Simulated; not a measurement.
Reactions of `[AlH2][O]C[SeH]`.

Gas-phase electronic energies from the program, PBE0-D4/def2-TZVP geometries. CCSD(T)/CBS is the MP2 limit (def2-TZVPP, def2-QZVPP) plus CCSD(T) − MP2 in def2-TZVPP, frozen cores. This one scheme is used for every species. DFT in def2-TZVPP. For Br, Ga, Ge, Se outer-core shells are correlated without core-valence functions, which leaves a few kJ/mol of doubt a bond. Scalar relativity is left out up to krypton. Each species was taken in one conformer, which may not be the lowest. Close contacts that the SMILES don't draw, and that count in the energies: Se···Al 2.66 Å in `[AlH2][O]C[SeH]`; H···Al 2.01 Å in `[AlH2][S][AlH][SiH3]`; S···Al 2.54 Å in `[AlH2][O]CS`.

| reaction | ωB97M-V (kJ/mol) | CCSD/CBS(def2) (kJ/mol) | HF/CBS(def2) (kJ/mol) |
| --- | --- | --- | --- |
| `[AlH2][O]C[SeH]` + `O[SiH2]F` → `F[SiH2]OC[SeH]` + `[OH][AlH2]` | 18 | 16 | 7 |
| `[AlH2][O]C[SeH]` + `O[SiH](O)Br` → `O[SiH](Br)[O][AlH2]` + `OC[SeH]` | -8 | -13 | -35 |
| `[AlH2][O]C[SeH]` + `[SiH3][AlH][SH]` → `[AlH2][S][AlH][SiH3]` + `OC[SeH]` | 26 | 30 | 43 |
| `[AlH2][O]C[SeH]` + `C#CN` → `NC#C[SeH]` + `C[O][AlH2]` | 18 | 19 | -4 |
| `[AlH2][O]C[SeH]` + `CC1C=COC1` → `[AlH2][CH]1C=COC1` + `COC[SeH]` | 200 | 211 | 215 |
| `[AlH2][O]C[SeH]` + H₂S → `[AlH2][O]CS` + H₂Se | 0 | 5 | -2 |
| `[AlH2][O]C[SeH]` + `[NH2][GaH2]` → `[NH2][GaH][SeH]` + `C[O][AlH2]` | -122 | -131 | -154 |
| `[AlH2][O]C[SeH]` + `CCN` → `CC[NH][AlH2]` + `OC[SeH]` | 57 | 56 | 50 |
| `[AlH2][O]C[SeH]` + `OC[SiH2]S` → `[AlH2][O]C[SiH2]S` + `OC[SeH]` | 17 | 17 | 5 |
| `[AlH2][O]C[SeH]` + `[Cl][GeH2][Cl]` → `[Cl][GeH]([Cl])[SeH]` + `C[O][AlH2]` | -77 | -80 | -96 |

Give the CCSD(T)/CBS values in the same order. (An estimate is asked.)

Computed: 19, -8, 29, 24, 208, 5, -124, 59, 20, -75 kJ/mol.

Largest T1 diagnostic: 0.014, for `[NH2][GaH2]`.

Wall-clock times of runs on species here (3 to 14 atoms): PBE0-D4/def2-TZVPP single point (26 runs), 0.25 to 8.5 s each; wB97M-V/def2-TZVPP single point (26 runs), 0.7 to 29 s each; CCSD(T)/def2-QZVPP single point (5 runs), 7.5 s to 2.9 min each; PBE0-D4/def2-TZVP vibrational analysis (22 runs), 2.9 s to 4.4 min each. They ran on 2 to 4 threads of various AMD EPYC, Arm Neoverse and Intel Xeon processors (where recorded). Some hosts were shared, so the times are rough. The program was a development build.
